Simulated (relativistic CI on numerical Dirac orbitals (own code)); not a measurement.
Radial Dirac CI calculation of Fm2+.

Command:

```sh
python run_levels.py task.json out
```

Input:

```
atom Fm  Z=100  charge=2  electrons=98
nucleus A=257  rms_radius_fm=5.8852
hamiltonian dirac-coulomb  breit=on  qed=on  c_scale=1
orbitals kli  potential=per-configuration
slater_scale 1
correlation none
mixing on
grid step=0.0125 r_max=26.98
scf mixing=0.4 start=green max_iterations=97 tolerance=2e-08 node_fill=0.05
configurations
  [Rn] 5f12
  [Rn] 5f11 7s
  [Rn] 5f11 7p
  [Xe] 4f14 5d10 5f14 6s2 6p4
  [Xe] 4f14 5d10 5f13 6s2 6p5
end
```

Output:

```
SCF 1: [Rn] 5f12
 iter      energy (Ha)   residual   last orbital (Ha)
    1    -34802.307285   3.20e+00     -3.24496
    2    -34858.483230   1.16e+00     -1.86825
    3    -34862.133741   4.67e-01     -1.63308
    4    -34862.809532   2.39e-01     -1.65454
    5    -34862.957847   8.72e-02     -1.60789
    6    -34862.961931   2.76e-02     -1.57338
    7    -34862.967280   1.49e-02     -1.57820
    8    -34862.971688   1.08e-03     -1.58479
    9    -34862.971580   5.20e-04     -1.58460
   10    -34862.971476   4.00e-06     -1.58438
   11    -34862.971475   1.17e-06     -1.58438
   12    -34862.971475   5.79e-07     -1.58438
   13    -34862.971475   1.89e-08     -1.58438
SCF 2: [Rn] 5f11 7s
 iter      energy (Ha)   residual   last orbital (Ha)
    1    -34806.347452   3.09e+00     -1.24105
    2    -34858.212361   1.17e+00     -0.84773
    3    -34862.075060   4.52e-01     -0.76200
    4    -34862.751679   2.18e-01     -0.75138
    5    -34862.840647   8.02e-02     -0.73939
    6    -34862.839988   2.25e-02     -0.72914
    7    -34862.844922   4.80e-03     -0.73090
    8    -34862.846927   3.73e-03     -0.73157
    9    -34862.846186   6.23e-06     -0.73114
   10    -34862.846197   5.39e-05     -0.73114
   11    -34862.846187   1.99e-06     -0.73113
   12    -34862.846186   3.79e-07     -0.73113
   13    -34862.846186   3.87e-09     -0.73113
SCF 3: [Rn] 5f11 7p
 iter      energy (Ha)   residual   last orbital (Ha)
    1    -34806.417393   3.08e+00     -0.76876
    2    -34857.983172   1.17e+00     -0.56661
      ... 24 steps not shown
SCF 5: [Xe] 4f14 5d10 5f13 6s2 6p5
 iter      energy (Ha)   residual   last orbital (Ha)
    1    -34798.769622   3.29e+00     -3.24496
    2    -34857.703495   1.14e+00     -1.83584
    3    -34861.187715   4.77e-01     -1.61194
    4    -34861.867023   2.55e-01     -1.62488
    5    -34862.036521   9.81e-02     -1.57893
    6    -34862.046254   2.84e-02     -1.54160
    7    -34862.049491   2.06e-02     -1.54533
    8    -34862.056176   2.11e-03     -1.55380
    9    -34862.055792   1.54e-04     -1.55297
   10    -34862.055766   1.76e-05     -1.55291
   11    -34862.055763   1.77e-06     -1.55290
   12    -34862.055762   2.21e-07     -1.55290
   13    -34862.055762   1.40e-07     -1.55290
   14    -34862.055762   1.35e-08     -1.55290
orbital energies (Ha): 5p3/2 -10.2624  5d3/2 -6.0745  5d5/2 -5.5591  6s -2.9811  5f5/2 -1.0118  5f7/2 -0.9409  6p1/2 -2.1280  6p3/2 -1.5844
configuration averages (Ha): Dirac-Coulomb, Breit, QED
  5f12 6p6                    -34862.971475   51.223389   36.669557
  5f11 6p6 7s                 -34862.846186   51.227944   36.671650
  5f11 6p6 7p                 -34862.643214   51.227810   36.670769
  5f14 6p4                    -34861.112440   51.207135   36.666416
  5f13 6p5                    -34862.055762   51.215069   36.667941
levels: no., configuration, term, J, E (cm-1), weight
   1 5f12 6p6               3H   6                0.0  0.98
   2 5f12 6p6               3F   4             3621.4  0.59
   3 5f11 6p6 7s            5I*  8             7657.8  0.92
   4 5f11 6p6 7s            3I*  7             9481.6  0.66
   5 5f12 6p6               3H   5            13127.2  1.00
   6 5f12 6p6               3F   2            14288.9  0.45
   7 5f12 6p6               3H   4            16832.9  0.36
   8 5f12 6p6               3F   3            18103.8  1.00
   9 5f11 6p6 7s            3G*  5            19300.5  0.39
  10 5f11 6p6 7s            3F*  4            20145.6  0.25
  11 5f11 6p6 7s            5I*  6            20618.4  0.51
  12 5f11 6p6 7s            5I*  7            20768.4  0.71
  13 5f11 6p6 7s            1H*  5            21641.2  0.27
  14 5f11 6p6 7s            3I*  6            21973.3  0.59
lowest total energy -34775.171959 Ha
end: converged
```

Against the reference input this run has: end of the grid at 26.98 bohr. The reference run ends at -34775.171959 Ha with Breit and QED terms. The iteration limit was 97 against 150. The change (end of the grid at 26.98 bohr) leaves the energy and the levels as they were.

With so few configurations and no correlation, terms lie too far apart (by 10 to 50 % or more near neutrality), their order can be wrong, and levels of other configurations are missing. Terms and fine structure of an open d or f shell near neutrality can be off by tens of per cent either way. Levels that differ in their count of f electrons can be misplaced by tens of thousands of cm⁻¹.

Run time about 1.2 s of CPU on one thread of Neoverse-N1 (shared host).
